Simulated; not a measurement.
# Abstraction of H: GeH2(CH3)2 + SnH2(SeH) → GeH(CH3)2 + SnH3(SeH)

Species: GeH2(CH3)2, singlet; SnH2(SeH), doublet; GeH(CH3)2, doublet; SnH3(SeH), singlet. A radical takes H: the energy is the difference in strength between the Ge–H bond broken and the Sn–H bond made.

Shapes, held fixed at every level: PBE0-D4/def2-TZVP. Flexible molecules stand in one conformer, not always the lowest. Programs: an electronic-structure code. The zero-point and thermal change to 298 K, harmonic and unscaled (PBE0-D4/def2-TZVP), is -2.3 kJ/mol.

Q: Estimate ΔH(298 K) of this reaction.

A: The highest level, CCSD(T)/def2-TZVPP, gives ΔH(298 K) = +54.8 kJ/mol; the levels span +54.0 to +64.4. The column of differences is taken from that level and isn't an error. No measured value is set beside it here. Open shells run unrestricted. For atoms past krypton def2 sets carry core potentials with scalar relativity. Relativity is left out for Ge, Se. Outer-core shells of Ge, Se, Sn are correlated, in sets that cover them unevenly. Core time is wall time times threads, on shared x86 and Arm servers, and rough.

```tsv
level	kind	ΔH(298 K) (kJ/mol)	less CCSD(T)/def2-TZVPP	core time (sum over the molecules)
SPW92/def2-TZVPP	LDA	+64.4	+9.6	12 s
PBE-D4/def2-TZVPP	GGA	+60.9	+6.1	22 s
r2SCAN-D4/def2-TZVPP	meta-GGA	+59.7	+4.9	44 s
wB97X-V/def2-TZVPP	range-separated hybrid	+54.0	-0.8	73 s
B2PLYP/def2-TZVPP	double hybrid	+58.7	+3.9	46 s
CCSD(T)/def2-SVP	coupled cluster or CI	+57.0	+2.2	66 s
CCSD/def2-SVP	coupled cluster or CI	+56.1	+1.3	–
CCSD(T)/def2-TZVPP	coupled cluster or CI	+54.8	0.0	14 min
```

Time and hardware: 32 timed runs behind this (inputs of 5 to 11 atoms) took 0.55 s to 4.5 min of wall time each (median 5.8 s), on 2 to 4 threads of Arm Neoverse V1 (where recorded), plus one NVIDIA H100 GPU for one of the runs. Among them: PBE-D4/def2-TZVPP single point (4 runs), 1.1 to 3.9 s each on 2 to 4 threads; PBE0-D4/def2-TZVP vibrational analysis (4 runs), 37 s to 4.2 min each on 2 to 4 threads. Each time covers all that its run computed. Some hosts and some GPUs were shared, and the program was a development build.
